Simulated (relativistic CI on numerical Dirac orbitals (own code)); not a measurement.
# Forbidden transitions in Mc108+

Calculated at this level of theory: Dirac-Coulomb-Breit CI, orbitals from a KLI potential per configuration, model QED (radiative potential, 1s self-energy scaled to tabulated hydrogen-like ionisation energies up to Z = 110 and extrapolated), unscaled Slater integrals (own radial code, finite nucleus).

Configurations in the expansion (outside the closed core 1s2): 2s²2p³, 2s2p⁴, 2p⁵, 2s²2p²3s, 2s²2p²3p, 2s²2p²3d, 2p⁴3s, 2s2p³3s, 2p⁴3p, 2s²2p²4s, 2p⁴3d, 2s²2p²4p, 2s2p³3p, 2s²2p3s², 2s²2p²4d, 2s²2p²4f, 2s2p³3d, 2s²2p3s3p, 2s²2p3s3d, 2s²2p²5s, 2s²2p²5p, 2s²2p3p², 2s²2p²5d, 2s²2p²5f, 2s²2p²5g, 2s²2p3p3d, 2s²2p3d², 2s2p²3s², 2s2p³4s, 2s2p²3s3p, 2s2p³4p, 2s2p³4d, 2s2p³4f, 2s2p²3s3d, 2s2p²3p², 2s2p²3p3d. Levels of other configurations are missing.

```csv
λ vac (nm),Lower,Upper,Type,A (s⁻¹),E lower (10³ cm⁻¹),E upper (10³ cm⁻¹)
0.02712,2s²2p³ ²P°3/2 [1],2s²2p²4f ²P°1/2 [142],E2,7.62e+13,0,368788
0.02712,2s²2p³ ²P°3/2 [1],2s²2p²4f ²G°7/2 [138],E2,5.21e+13,0,368701
0.02737,2s²2p³ ²P°3/2 [1],2s²2p²4p ²F°7/2 [116],E2,1.15e+13,0,365413
0.03229,2s²2p³ ²P°3/2 [1],2s2p³3d ²F°7/2 [92],E2,1.85e+14,0,309726
0.03237,2s²2p³ ²P°3/2 [1],2s2p³3d ²P°1/2 [91],E2,3.15e+14,0,308913
0.03240,2s²2p³ ²P°3/2 [1],2s2p³3d ²D°3/2 [90],E2,3.04e+14,0,308645
0.03289,2s²2p³ ²P°3/2 [1],2s2p³3d ²P°1/2 [80],E2,1.93e+14,0,304077
0.03290,2s²2p³ ²P°3/2 [1],2s2p³3d ²F°5/2 [78],E2,9.06e+13,0,303915
0.03291,2s²2p³ ²P°3/2 [1],2s2p³3d ²D°3/2 [76],E2,1.48e+14,0,303883
0.03306,2s²2p³ ²P°3/2 [1],2s2p³3d ²F°7/2 [70],E2,1.94e+14,0,302488
0.03307,2s²2p³ ²P°3/2 [1],2s2p³3d ⁴D°5/2 [69],E2,1.14e+14,0,302425
0.03364,2s²2p³ ²P°3/2 [1],2s²2p²3p ²D°5/2 [56],E2,1.72e+13,0,297227
0.03370,2s²2p³ ²P°3/2 [1],2s²2p²3p ²F°7/2 [52],E2,1.97e+13,0,296750
0.03404,2s²2p³ ²P°3/2 [1],2s²2p²5f ²F°7/2 [48],E2,6.33e+13,0,293802
0.03783,2s²2p³ ²P°3/2 [1],2s²2p²4f ²F°7/2 [25],E2,9.02e+13,0,264317
0.05210,2s²2p³ ²D°5/2 [3],2s²2p²3p ²F°7/2 [52],E2,1.50e+13,104822,296750
0.05218,2s²2p³ ²P°3/2 [1],2s²2p²3p ²P°3/2 [10],E2,2.08e+13,0,191628
0.05224,2s2p⁴ ⁴P5/2 [5],2s2p³3p ⁴D7/2 [65],E2,1.49e+13,109611,301041
0.06211,2s²2p³ ²D°5/2 [3],2s²2p²3p ²F°5/2 [32],E2,1.70e+13,104822,265821
0.10477,2s²2p²3d ²D5/2 [12],2s²2p²5g ²G9/2 [50],E2,1.82e+13,198708,294152
```

Terms are leading LS components. Brackets give the number of a level in order of energy, since labels repeat. The list gives strong lines, with weight on those to low levels, among the lowest 222 of 1461 levels, so that lines to higher ones, which can be the strongest, are missing. Levels whose partners in the same complex of configurations lie outside the list can be far off, and so can their lines. Rates are taken at the computed energies, electric ones in the length gauge.

At this charge energies of transitions that change n are usually good to better than 1 %, and those within a shell (Δn = 0) to a few per cent.

LS names give the leading component of a level, which can be under half, so a name can repeat, a term be missing and a line seem to break the LS rules.

Time and hardware: the calculation behind this took 2.4 s of wall time on one thread (processor not recorded).
